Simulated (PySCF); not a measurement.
**The 39-electron isoelectronic series, spin-free X2C**

Calculated with PySCF 2.14 from differences of total energies of unrestricted determinants, without spin-orbit coupling. Each ion has its own even-tempered basis scaled to its charge (22s16p11d5f4g for the first); frozen: [Ar] 3d10. Ionisation energies in eV.

| ion | configuration | UHF | LDA | PBE | PBE0 | r2SCAN | MP2 (outer shells) | NIST (with spin-orbit, Breit and QED) |
| --- | --- | --- | --- | --- | --- | --- | --- | --- |
| Pd(7+) | [Kr] 4d3 (4F) | 120.33 | 121.53 | 121.47 | 121.52 | 121.71 | 121.16 | 120 ± 2.1 (t) |
| Cs(16+) | [Kr] 4d3 (4F) | 413.05 | 414.29 | 414.23 | 414.34 | 414.69 | 413.74 | 413 ± 3 (t) |
| Gd(25+) | [Kr] 4d3 (4F) | 849.72 | n/a | n/a | n/a | n/a | 850.13 | 851 ± 4 (t) |
| Er(29+) | [Kr] 4d3 (4F) | 1089.2 | 1090.5 | 1090.5 | 1090.6 | 1091.0 | 1089.4 | 1092 ± 4 (t) |
| Lu(32+) | [Kr] 4d3 (4F) | 1287.2 | 1288.6 | 1288.6 | 1288.7 | 1289.2 | 1287.5 | 1292 ± 4 (t) |
| Au(40+) | [Kr] 4d3 (4F) | 1893.0 | 1894.3 | 1894.4 | 1894.5 | 1895.0 | 1893.0 | 1904 ± 4 (t) |
| Rn(47+) | [Kr] 4d3 (4F) | 2516.0 | 2517.4 | 2517.6 | 2517.6 | 2518.1 | 2515.9 | 2535 ± 4 (t) |
| Ac(50+) | [Kr] 4d3 (4F) | 2809.8 | 2811.2 | 2811.4 | 2811.5 | 2812.0 | 2809.8 | 2833 ± 4 (t) |
| U(53+) | [Kr] 4d3 (4F) | 3119.7 | 3121.1 | 3121.3 | 3121.4 | 3121.9 | 3119.6 | 3147 ± 5 (t) |
| Am(56+) | [Kr] 4d3 (4F) | 3445.5 | 3446.9 | 3447.1 | 3447.2 | 3447.7 | 3445.4 | 3479 ± 5 (t) |
| Cf(59+) | [Kr] 4d3 (4F) | 3788.5 | 3789.9 | 3790.1 | 3790.2 | 3790.7 | 3788.3 | 3828 ± 7 (t) |
| Md(62+) | [Kr] 4d3 (4F) | 4147.0 | 4148.4 | 4148.6 | 4148.7 | 4149.2 | 4146.8 | 4194 ± 15 (t) |
| Rf(65+) | [Kr] 4d3 (4F) | 4522.0 | 4523.4 | 4523.6 | 4523.7 | 4524.3 | 4521.8 | 4580 ± 30 (t) |
| Bh(68+) | [Kr] 4d3 (4F) | 4913.4 | 4914.8 | 4915.0 | 4915.1 | 4915.7 | 4913.2 | 4980 ± 50 (t) |

Each ion has its own basis, so a series isn't perfectly smooth.

NIST values marked (s) are semi-empirical, (t) theoretical. Open shells are high-spin determinants of the terms that Hund's rules give; for the heavier ions, far from LS coupling, these are not the ground levels.

Spin-orbit coupling of the open shells is absent from the calculated values and included in NIST's; it grows fast with Z.
